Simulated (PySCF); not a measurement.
## Ionisation energy of Bh⁸⁵⁺ by level of theory

Bh⁸⁵⁺ [Ar] 3d4 (5D) → Bh⁸⁶⁺ [Ar] 3d3 (4F), as a difference of total energies. Computed with PySCF 2.14 in an even-tempered Gaussian basis (16 s from 33 bohr⁻², ratio 2.5; 13 p from 43 bohr⁻², ratio 2.5; 7 d from 43 bohr⁻², ratio 2.5; 4 f from 150 bohr⁻², ratio 2.7; 3 g from 230 bohr⁻², ratio 2.7), with the spin-free X2C one-electron Hamiltonian (Gaussian nucleus). Correlated levels: outer shells: [Ne] frozen; virtual orbitals above 40 to 60 times the deepest correlated orbital energy dropped. The calculations carry no spin-orbit coupling.

```csv
method,ionisation energy (eV)
UHF,12398.0
LDA,12393.9
PBE,12392.8
PBE0,12394.6
M06,12398.4
MP2 (outer shells),12398.5
SCS-MP2 (outer shells),12398.0
```

Task: Estimate what PW91 gives.

Result: 12393.6 eV, closest to LDA among the rows shown.

Task: Estimate what r2SCAN gives.

Result: 12393.1 eV, closest to PBE among the rows shown.

Spin-orbit coupling is strong in these open shells (close to jj coupling). The scalar numbers leave it out and a first-order estimate fails, so it can dominate the gap to the real levels.

Breit and QED terms and the two-electron picture change are absent.

For comparison: 12610 ± 220 eV (theoretical estimate listed by NIST; NIST Atomic Spectra Database, ionization energies).
